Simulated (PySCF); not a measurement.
From one molecule to another.

First species: C6H12O2S.
Z-matrix (Å and degrees, PBE0-D3(BJ)/def2-SVP geometry), rows numbered from 1:
```
C 
C   1  1.5181
C   2  1.5217  1  111.97
C   2  1.5311  1  113.56  3  -129.44
C   4  1.5316  2  108.49  1  -157.97
C   5  1.5240  4  107.55  2    47.96
S   6  1.8231  5  106.15  4   -28.33
O   7  1.4632  2  110.51  1  -103.31
O   7  1.4647  2  108.48  1    30.46
H   1  1.0981  2  111.05  3  -173.17
H   1  1.1013  2  109.51  3    66.26
H   1  1.1002  2  111.01  3   -53.01
H   3  1.1014  2  109.25  1   -61.18
H   3  1.0989  2  112.76  1   178.38
H   3  1.0983  2  110.50  1    58.52
H   4  1.1011  2  110.48  1    79.16
H   4  1.1029  2  109.01  1   -38.52
H   5  1.1004  4  110.01  2   -72.04
H   5  1.0997  4  111.40  2   169.76
H   6  1.0984  5  112.82  4    85.41
H   6  1.0972  5  115.23  4  -147.24
```

Second species: Cu(NH3)Ph, C₆H₈CuN (singlet state).
SMILES: `[NH3]->[Cu][c]1ccccc1`

Levels: PBE0/def2-SVPD for HOMO energy, LUMO energy, HOMO–LUMO gap and static isotropic polarisability; TDDFT PBE0/def2-SVPD for lowest singlet excitation; TDA PBE0/def2-SVPD for lowest triplet excitation (Tamm–Dancoff); ΔSCF PBE0/def2-SVPD for vertical ionisation energy. Geometries: PBE0-D3(BJ)/def2-SVP. All species are isolated and taken at one optimised geometry, non-relativistic unless stated. Electronic properties by PySCF.

(1) Which has the higher T1 energy?

(2) Which has the higher static isotropic polarisability?

(3) Which has the higher S1 energy?

(4) Which of the two has the higher vertical ionisation energy, and by how much?

(5) Which has the higher LUMO energy?

(6) Which has the higher HOMO energy?

(7) Which of the two has the higher HOMO–LUMO gap, and by how much?

## Answers

(1) The first: 7.01 eV against 3.50 eV, a difference of 3.51 eV.

(2) The second: 109.2 au against 94.5 au, a difference of 14.7 au.

(3) The first: 7.21 eV against 3.99 eV, a difference of 3.22 eV.

(4) The first: 9.69 eV against 7.47 eV, a difference of 2.22 eV.

(5) The first: 0.31 eV against -0.80 eV, a difference of 1.11 eV.

(6) The second: -5.68 eV against -7.87 eV, a difference of 2.19 eV.

(7) The first: 8.18 eV against 4.88 eV, a difference of 3.30 eV.

On the first: In wavenumbers S1 is 58200 cm⁻¹ (1 eV = 8065.54 cm⁻¹). S1 lies 0.97 eV below the HOMO–LUMO gap; its leading configuration is HOMO→LUMO, weight 0.98.

On the second: The vertical singlet–triplet gap S1 − T1 is 0.49 eV (TDDFT singlet less Tamm–Dancoff triplet; S1: HOMO→LUMO, weight 0.98; T1: HOMO→LUMO, weight 0.92). The ΔSCF ionisation energy exceeds −ε(HOMO) by 1.79 eV with PBE0.

One conformer stands for the species.

Cost: of two timed runs behind this (TDDFT PBE0/def2-SVPD; inputs of 16 to 21 atoms), the shorter took 3 min of wall time and the longer 17 min, on one thread of Intel Xeon 6975P-C (where recorded). Some hosts were shared with other jobs, which can slow a run.
